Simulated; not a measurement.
Z-matrix (Å, degrees):
```
Si
O 1 1.6872
Si 2 1.6770 1 90.37
O 3 1.6770 2 89.98 1 0.20
H 3 1.4753 4 113.57 1 115.65
H 3 1.4754 5 110.87 4 -129.53
H 1 1.4818 2 112.34 3 -114.15
Si 1 2.3439 7 113.27 2 130.56
H 8 1.4816 1 109.45 7 -180.00
H 8 1.4830 9 109.51 1 -120.36
H 8 1.4830 9 109.51 10 -119.29
```
Charge 0, spin multiplicity 1.

All values below come from frozen-core CCSD(T)/cc-pVTZ // B3LYP-D3(BJ)/def2-TZVP.

The HF energy comes out as -1020.26933 Ha. The MP2 correlation energy is -0.82565 Ha.

Q: Estimate the CCSD correlation energy, the (T) correction, the total energy and the T1 diagnostic.

A: 
```json
{
  "CCSD correlation energy": "-0.87163 Ha",
  "(T) correction": "-0.03257 Ha",
  "CCSD(T) total energy": "-1021.17352 Ha",
  "T1 diagnostic": "0.013"
}
```
